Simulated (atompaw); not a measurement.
Before and after: PAW (atompaw) potential for Am (Z = 95)

atompaw 4.2.0.5 input, output lines left out:

```
Am 95
GGA-PBE loggrid 2001 logderivrange -6 5 276
7 7 6 5 0 0
7 0 0
7 1 0
6 2 0
5 3 6
0 0 0
c
c
c
c
c
v
v
c
c
c
c
v
v
c
c
c
v
c
v
3
3.00 2.30 2.90 2.65
n
n
y
-1.4
n
y
-1.3
n
custom polynom gramschmidtortho besselshape
4 0.5 vpsmatchnc
2.20
2.15
2.90
3.00
3.00
3.00
1.00
1.00
```

All-electron outer shells of the reference configuration (PBE, non-relativistic, ld1.x):

```csv
shell,level (eV),outermost node (bohr),outermost maximum (bohr)
5p,-238.34,0.41,0.70
5d,-144.19,0.41,0.75
6s,-61.18,0.84,1.45
6p,-46.00,0.88,1.58
5f,-36.34,0.40,0.90
6d,-24.05,0.99,2.03
7s,-19.86,1.86,3.31
7p,-15.88,2.08,3.75
```

Change: core [Xe] 4f14 5d10 5f6, valence charge 11; reference 6s2 6p6 6d1 7s1 7p1; waves now 6s (bound): rc 2.40 bohr; 7s (bound): rc 3.00 bohr; 6p (bound): rc 2.45 bohr; 7p (bound): rc 2.80 bohr; 6d (bound): rc 3.00 bohr; 6d channel at 0.15 Ry: rc 3.00 bohr; local potential vpsmatchnc scheme with l = 3 at 0.5 Ry, radius 2.80 bohr; core correction smooth core density matched at 2.10 bohr; augmentation besselshape compensation charge, radius 2.50 bohr; PAW radius 3.00 bohr; waves and projectors: custom polynom gramschmidtortho.

Cutoffs: the cutoffs (Ry, on a coarse ladder) from which the occupation-weighted sum of valence levels, in a spherical-Bessel basis at the reference potential, stays within 10 and 1 mRy of its value at 400 Ry; they do not see the model core or the augmentation charge, which bear on the density cutoff.

What does the change do?

The potential gets softer (160 Ry and 260 Ry → 12 Ry and 21 Ry); the bound ghosts move from s to p, s; the range in which the p phases agree widens (upper end 0.0 → at the end of the scan); the range in which the d phases agree widens (upper end 1.2 → 2.6). The shells moved into the core no longer need plane waves of their own. Several settings change at once here, so the effects cannot be laid on one of them.

| quantity | base | changed |
| --- | --- | --- |
| cutoff, loose | 160 Ry | 12 Ry |
| cutoff, tight | 260 Ry | 21 Ry |
| bound ghosts | s | s, p |
| s: phases at 3.01 bohr within 0.05 rad from the reference energy up to (Ry; the scan ends near 5) | 4.2 | 3.5 |
| p: phases at 3.01 bohr within 0.05 rad from the reference energy up to (Ry; the scan ends near 5) | 0.0 | to the end of the scan |
| d: phases at 3.01 bohr within 0.05 rad from the reference energy up to (Ry; the scan ends near 5) | 1.2 | 2.6 |
| lowest overlap eigenvalue by channel | s 0.04, p 0.77, d 0.90, f 1.00 | s 0.25, p 0.79, d 0.92 |

 A true bound ghost makes a file unfit for plane-wave use even where its test errors are small: the radial tests pick states by their node count and pass the ghost by. The cutoffs see the waves, projectors and local potential, not the compensation charge or the core.

Cost: of two timed runs behind this, the shorter took 1.4 s of wall time and the longer 2.8 s, on one thread (processor not recorded).
